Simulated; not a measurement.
The numbers below are computed, except where a source is named.
Effect of the nuclear size on neutral lawrencium, [Rn] 5f14 7s2 7p1. Level of theory: Dirac Kohn-Sham, BLYP, spin-unpolarised, spherical densities, finite nucleus; open shells fill j = l - 1/2 first; Fermi nuclear charge, rms radius 5.95 fm (a radial shooting solver on a logarithmic mesh with Libxc functionals). The rms radius is varied about that value; shifts are against it.

| rms radius (fm) | total energy shift (eV) | density at nucleus (e/bohr^3) | 1s1/2 shift (meV) | 2s1/2 shift (meV) | 5p1/2 shift (meV) | 6s1/2 shift (meV) | 6p1/2 shift (meV) | 7s1/2 shift (meV) | 7p1/2 shift (meV) |
|---|---|---|---|---|---|---|---|---|---|
| 5.2924 | -225 | 1.718e+07 | -83500 | -16000 | -31.2 | -57.1 | -1.35 | -3.79 | 1.00 |
| 5.5124 | -150 | 1.666e+07 | -55700 | -10600 | -20.8 | -38.1 | -0.903 | -2.53 | 0.670 |
| 5.9465 | 0 | 1.575e+07 | 0.000 | 0.000 | 0.000 | 0.000 | 0.000 | 0.000 | 0.000 |
| 6.4757 | 187 | 1.477e+07 | 69400 | 13200 | 26.1 | 47.3 | 1.14 | 3.14 | -0.833 |
| 6.8206 | 310 | 1.421e+07 | 115000 | 22000 | 43.4 | 78.7 | 1.92 | 5.22 | -1.39 |

Slopes of the eigenvalues against <r^2> in GHz/fm^2, as finite differences over the two radii next to the reference (eigenvalue slopes, not the field-shift constants of lines): 1s1/2 2620000, 2s1/2 500000, 5p1/2 982, 6s1/2 1790, 6p1/2 42.9, 7s1/2 119, 7p1/2 -31.5.

Timing: 5 timed runs behind this took 0.29 to 0.3 s of wall time each (median 0.3 s), on one thread (processor not recorded).
